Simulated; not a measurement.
Geometry optimisation, DFT PBE, scalar-relativistic, plane waves, PAW.

Input file:

```yaml
crystal:
  lattice:
    - [10.71, 0.0, 0.0]
    - [-5.355, 9.275132, 0.0]
    - [0.0, 0.0, 15.9]
  atoms:
    - { symbol: Pt, position: [0.0, 0.0, 0.1540881] }
    - { symbol: S, position: [0.2222222, 0.1111111, 0.245283] }
    - { symbol: S, position: [0.1111111, 0.2222222, 0.0628931] }
    - { symbol: Pt, position: [0.0, 0.3333333, 0.1540881] }
    - { symbol: S, position: [0.2222222, 0.4444444, 0.245283] }
    - { symbol: S, position: [0.1111111, 0.5555556, 0.0628931] }
    - { symbol: Pt, position: [0.0, 0.6666667, 0.1540881] }
    - { symbol: S, position: [0.2222222, 0.7777778, 0.245283] }
    - { symbol: S, position: [0.1111111, 0.8888889, 0.0628931] }
    - { symbol: Pt, position: [0.3333333, 0.0, 0.1540881] }
    - { symbol: S, position: [0.5555556, 0.1111111, 0.245283] }
    - { symbol: S, position: [0.4444444, 0.2222222, 0.0628931] }
    - { symbol: Pt, position: [0.3333333, 0.3333333, 0.1540881] }
    - { symbol: S, position: [0.5555556, 0.4444444, 0.245283] }
    - { symbol: S, position: [0.4444444, 0.5555556, 0.0628931] }
    - { symbol: Pt, position: [0.3333333, 0.6666667, 0.1540881] }
    - { symbol: S, position: [0.5555556, 0.7777778, 0.245283] }
    - { symbol: S, position: [0.4444444, 0.8888889, 0.0628931] }
    - { symbol: Pt, position: [0.6666667, 0.0, 0.1540881] }
    - { symbol: S, position: [0.8888889, 0.1111111, 0.245283] }
    - { symbol: S, position: [0.7777778, 0.2222222, 0.0628931] }
    - { symbol: Pt, position: [0.6666667, 0.3333333, 0.1540881] }
    - { symbol: S, position: [0.8888889, 0.4444444, 0.245283] }
    - { symbol: S, position: [0.7777778, 0.5555556, 0.0628931] }
    - { symbol: Pt, position: [0.6666667, 0.6666667, 0.1540881] }
    - { symbol: S, position: [0.8888889, 0.7777778, 0.245283] }
    - { symbol: S, position: [0.7777778, 0.8888889, 0.0628931] }
    - { symbol: C, position: [0.4097115, 0.6306862, 0.3069182] }
    - { symbol: O, position: [0.4097115, 0.6306862, 0.3798742] }
basis:
  ecutwfc: 420.0
kpoints:
  mp_grid: { grid: [1, 1, 1] }
hamiltonian:
  xc: pbe
scf:
  occupations: { method: gaussian, width: 0.05 }
  lower_state_search: "off"
relax:
  f_tol: 0.03
  max_steps: 60
  adjacent_minimum: "off"
```

Launched with:

```bash
$ dft run input.yaml --threads 4 --pin off --max-ram 10240MiB --backend cpu --events-out ev --progress --plain --runs-dir out
```

Problem. Where does it end, and by what steps?

Solution. The forces met the threshold. The force dipped under the threshold on the way, but the program's further checks kept it going. Limits of this set-up: coarse k mesh, slab without dipole correction, no dispersion correction for a molecule that may bind weakly, a typed lattice constant that wasn't relaxed here. After 14 steps the energy has fallen by 6.627 eV; C28 moved furthest, 2.23 Å. Parted: S17–C28 (1.85 → 3.95 Å).

```json
{"step": "0", "energy less start (eV)": "0.0000", "largest force component (eV/Å)": "2.905", "accepted": "yes"}
{"step": "1", "energy less start (eV)": "-4.7607", "largest force component (eV/Å)": "4.059", "accepted": "yes"}
{"step": "2", "energy less start (eV)": "-5.5875", "largest force component (eV/Å)": "4.087", "accepted": "yes"}
{"step": "3", "energy less start (eV)": "-5.9770", "largest force component (eV/Å)": "3.149", "accepted": "yes"}
{"step": "4", "energy less start (eV)": "-6.2630", "largest force component (eV/Å)": "0.915", "accepted": "yes"}
{"step": "5", "energy less start (eV)": "-6.3872", "largest force component (eV/Å)": "0.405", "accepted": "yes"}
{"step": "6", "energy less start (eV)": "-6.4680", "largest force component (eV/Å)": "0.754", "accepted": "yes"}
{"step": "7", "energy less start (eV)": "-6.5273", "largest force component (eV/Å)": "0.544", "accepted": "yes"}
{"step": "8", "energy less start (eV)": "-6.5723", "largest force component (eV/Å)": "0.335", "accepted": "yes"}
{"step": "9", "energy less start (eV)": "-6.5916", "largest force component (eV/Å)": "0.632", "accepted": "yes"}
{"step": "10", "energy less start (eV)": "-6.6136", "largest force component (eV/Å)": "0.140", "accepted": "yes"}
{"step": "11", "energy less start (eV)": "-6.6221", "largest force component (eV/Å)": "0.033", "accepted": "yes"}
{"step": "12", "energy less start (eV)": "-6.6259", "largest force component (eV/Å)": "0.025", "accepted": "yes"}
{"step": "13", "energy less start (eV)": "-6.6268", "largest force component (eV/Å)": "0.027", "accepted": "yes"}
{"step": "14", "energy less start (eV)": "-6.6270", "largest force component (eV/Å)": "0.007", "accepted": "yes"}
```

```xyz
29
Lattice="10.7100 0.0000 0.0000 -5.3550 9.2751 0.0000 0.0000 0.0000 15.9000" Properties=species:S:1:pos:R:3
Pt 0.000 0.010 2.309
S 1.785 1.041 3.536
S 0.000 2.071 1.081
Pt -1.785 3.102 2.308
S -0.001 4.132 3.535
S -1.785 5.163 1.080
Pt -3.570 6.194 2.308
S -1.785 7.224 3.535
S -3.570 8.255 1.081
Pt 3.570 0.010 2.308
S 5.355 1.041 3.535
S 3.570 2.071 1.081
Pt 1.786 3.102 2.309
S 3.571 4.132 3.536
S 1.786 5.163 1.082
Pt 0.000 6.193 2.308
S 1.785 7.225 3.535
S 0.000 8.255 1.081
Pt 7.140 0.010 2.308
S 8.925 1.041 3.536
S 7.141 2.071 1.081
Pt 5.355 3.102 2.307
S 7.140 4.133 3.535
S 5.355 5.163 1.081
Pt 3.570 6.193 2.309
S 5.355 7.224 3.536
S 3.570 8.255 1.082
C 1.389 5.450 7.043
O 0.629 5.976 7.704
```

Whether the end is a true minimum wasn't checked by a vibrational analysis.

Time of the run: 66 s on 4 threads of Intel(R) Xeon(R) Platinum 8259CL CPU @ 2.50GHz (Skylake/Cascade Lake), on a shared host, peak memory 1.4 GiB.
